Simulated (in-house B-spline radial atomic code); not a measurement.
RPA and G0W0 for Lv4+, [Rn] 5f14 6d10 7s2, as one setting changes: the share of exact exchange in the PBE hybrid start. A dash marks a level of low quasi-particle weight. Computed with an all-electron radial atomic-structure program (B-spline basis): all electrons, scalar-relativistic (spin-free one-electron X2C), finite nucleus, each spin shell either full or empty, empty states to l = 9 with an (l + 1/2)⁻⁴ tail; G0W0 by contour deformation at full frequency.

The configuration is carried over from the isoelectronic series.

Without the two-electron picture change, the correlation of inner shells comes somewhat too large for so heavy an element.

```csv
share of exact exchange in the PBE hybrid start,mean-field level (eV),G0W0 level (eV),RPA correlation (Eh)
0,-56.67,7s -63.07,-11.237
0.1,?,?,?
0.2,-57.77,7s -62.99,-11.111
0.3,-58.32,7s -62.95,-11.05
0.4,-58.87,7s -62.91,-10.99
0.5,-59.41,7s -62.87,-10.931
0.6,-59.96,7s -62.83,-10.874
0.7,-60.50,7s -62.80,-10.818
0.8,?,?,?
0.9,-61.59,7s -62.72,-10.708
1,-62.13,7s -62.68,-10.655
```

**Question.** What belongs in the row for 0.1?

**Answer.** mean-field level (eV): -57.22; G0W0 level (eV): 7s -63.03; RPA correlation (Eh): -11.173.

**Question.** What belongs in the row for 0.8?

**Answer.** mean-field level (eV): -61.05; G0W0 level (eV): 7s -62.76; RPA correlation (Eh): -10.762.

Timing: 8 timed runs behind this took 35 to 37 s of wall time each (median 37 s), on one thread (processor not recorded).
